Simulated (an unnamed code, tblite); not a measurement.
Forces on trans-Fe(SiCl3)2(CO)4 (FeSi2C4Cl6O4) at its PBE-D4/def2-SVP geometry. Total charge 0; singlet.

The xTB rows come from tblite. Single mean-field runs in def2-TZVP are fitted with def2-universal-jkfit. Another isomer (singlet) lies 0.05 eV lower at PBE-D4/def2-TZVP; other spin states weren't run for this one.

GFN1-xTB (tblite), largest force 1.83 eV/Å:

```xyz
17
positions Å, forces eV/Å
C     0.451    0.957    1.458    0.156    0.288    0.469
C    -0.449   -0.966   -1.458   -0.157   -0.301   -0.473
C    -0.397   -1.413    1.049   -0.155   -0.442    0.341
C     0.391    1.406   -1.058    0.154    0.431   -0.353
Cl    2.798   -2.100    1.222   -0.239    0.590   -0.578
Cl    2.743   -1.422   -2.044   -0.217    0.307    0.768
Cl    3.524    0.963    0.139   -0.492   -0.658   -0.127
Cl   -2.720    1.460    2.040    0.202   -0.322   -0.767
Cl   -2.801    2.091   -1.233    0.241   -0.584    0.580
Cl   -3.535   -0.951   -0.102    0.502    0.654    0.111
Fe   -0.001   -0.002   -0.001   -0.004   -0.001    0.002
O     0.739    1.566    2.391   -0.308   -0.686   -1.047
O    -0.734   -1.582   -2.388    0.305    0.698    1.048
O    -0.653   -2.315    1.719    0.277    1.017   -0.748
O     0.643    2.301   -1.738   -0.271   -1.007    0.764
Si    2.233   -0.653   -0.172    1.779   -0.399   -0.119
Si   -2.232    0.660    0.175   -1.773    0.415    0.130
```

GFN2-xTB (tblite), largest force 2.08 eV/Å:

```
C 0.377 0.930 1.412
C -0.377 -0.937 -1.400
C -0.334 -1.368 0.998
C 0.330 1.355 -1.023
Cl -0.043 0.292 -0.311
Cl -0.031 0.142 0.398
Cl -0.167 -0.346 -0.069
Cl 0.024 -0.150 -0.397
Cl 0.045 -0.289 0.313
Cl 0.172 0.345 0.061
Fe 0.002 0.000 0.003
O -0.505 -1.103 -1.690
O 0.499 1.116 1.682
O 0.450 1.631 -1.206
O -0.443 -1.617 1.231
Si 0.280 -0.126 -0.028
Si -0.278 0.125 0.027
```

PBE-D4/def2-TZVP (unnamed code), largest force 0.66 eV/Å:

```
C 0.147 0.348 0.532
C -0.147 -0.356 -0.532
C -0.142 -0.516 0.377
C 0.139 0.508 -0.389
Cl -0.050 0.180 -0.182
Cl -0.045 0.091 0.235
Cl -0.112 -0.203 -0.042
Cl 0.035 -0.098 -0.238
Cl 0.052 -0.179 0.181
Cl 0.118 0.199 0.033
Fe 0.001 0.004 0.005
O -0.135 -0.322 -0.488
O 0.131 0.330 0.487
O 0.126 0.479 -0.342
O -0.119 -0.469 0.357
Si 0.370 -0.089 -0.024
Si -0.368 0.094 0.029
```

Wall-clock times with 17 atoms in the input: PBE-D4/def2-TZVP single point in the unnamed code, 3.8 s on one NVIDIA H100 GPU, with 2 threads of AMD EPYC 7R13. Each time covers all that its run computed. The hosts and some GPUs were shared, and the unnamed code was a development build.
